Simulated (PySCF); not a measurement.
**Finite-field polarisability of Fe²⁺ (iron, charge +2)**

[Ar] 3d6, high-spin 5D determinant. All numbers are calculated (PySCF 2.14, the spin-free X2C one-electron Hamiltonian (Gaussian nucleus), in x2c-TZVPPall with one added diffuse shell each of s, p, d, f type (7s6p5d3f1g, 80 functions)). Frozen: [Ar]. Energy changes in a uniform field (μhartree):

| axis | F (au) | HF | MP2 | CCSD | CCSD(T) |
| --- | --- | --- | --- | --- | --- |
| x | 0.0077 | -99.998 | -110.544 | -110.245 | -111.753 |
| x | 0.0154 | -400.155 | -442.405 | -441.212 | -447.261 |
| z | 0.0085 | -100.102 | -107.805 | -107.380 | -108.313 |
| z | 0.017 | -400.588 | -431.458 | -429.759 | -433.504 |

By symmetry the remaining axis equals x.

Q: Derive α along x at CCSD(T) from the two fields.

A: With ΔE = −αF²/2 − γF⁴/24, α = −(16 ΔE(F) − ΔE(2F))/(6F²) = 3.769 bohr³.

Q: And the mean polarisability at each level?

A: The components xx, yy, zz at CCSD(T) are 3.769, 3.769, 2.998, the third axis being equal by symmetry to one of the two computed. Means: HF 3.172, MP2 3.480, CCSD 3.469, CCSD(T) 3.512 bohr³.
